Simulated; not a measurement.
Kinetic energies: the exact non-interacting value of the Kohn-Sham orbitals and orbital-free approximations, as 100 (|E| - |E exact|)/|E exact|, negative where the magnitude is too small. Species: Cs+ [Xe]; Fr+ [Rn]; Mg2+ [Ne]; Cd [Kr] 4d10 5s2; Si13+ 1s1. Method: non-relativistic Kohn-Sham, PBE, spin-polarised, spherical densities, point nucleus; computed with a radial shooting solver on a logarithmic mesh with Libxc functionals. Every spin shell is full or empty, so the densities are truly spherical. Functionals are evaluated on that one density, not self-consistently.

exact (hartree): Cs+ 7553.29; Fr+ 22474.7; Mg2+ 198.777; Cd 5464.79; Si13+ 97.9088
Thomas-Fermi: Cs+ -5.17; Fr+ -4.48; Mg2+ -7.91; Cd -5.35; Si13+ -8.27
von Weizsacker: Cs+ -59.72; Fr+ -65.59; Mg2+ -33.37; Cd -57.89; Si13+ 0.00
TF + vW/9: Cs+ -0.69; Fr+ -0.65; Mg2+ -0.50; Cd -0.67; Si13+ +2.84
LC94: Cs+ +0.05; Fr+ +0.04; Mg2+ +0.10; Cd +0.08; Si13+ +2.33
APBEK: Cs+ +0.09; Fr+ +0.06; Mg2+ +0.23; Cd +0.13; Si13+ +2.17
revAPBEK: Cs+ +0.26; Fr+ +0.19; Mg2+ +0.66; Cd +0.32; Si13+ +3.06
Thakkar: Cs+ -0.63; Fr+ -0.79; Mg2+ -0.01; Cd -0.55; Si13+ +2.52
Pearson: Cs+ -0.91; Fr+ -0.80; Mg2+ -1.98; Cd -0.92; Si13+ -2.25
LKT: Cs+ +18.48; Fr+ +15.43; Mg2+ +34.48; Cd +19.49; Si13+ +62.73
PG1: Cs+ +14.49; Fr+ +12.02; Mg2+ +28.25; Cd +15.33; Si13+ +55.42
DePristo-Kress: Cs+ -0.13; Fr+ -0.18; Mg2+ 0.00; Cd -0.08; Si13+ +3.03
Ernzerhof: Cs+ -0.43; Fr+ -0.45; Mg2+ +0.34; Cd -0.39; Si13+ +6.80

Timing: 5 timed runs behind this took 0.08 to 0.45 s of wall time each (median 0.31 s), on one thread (processor not recorded).
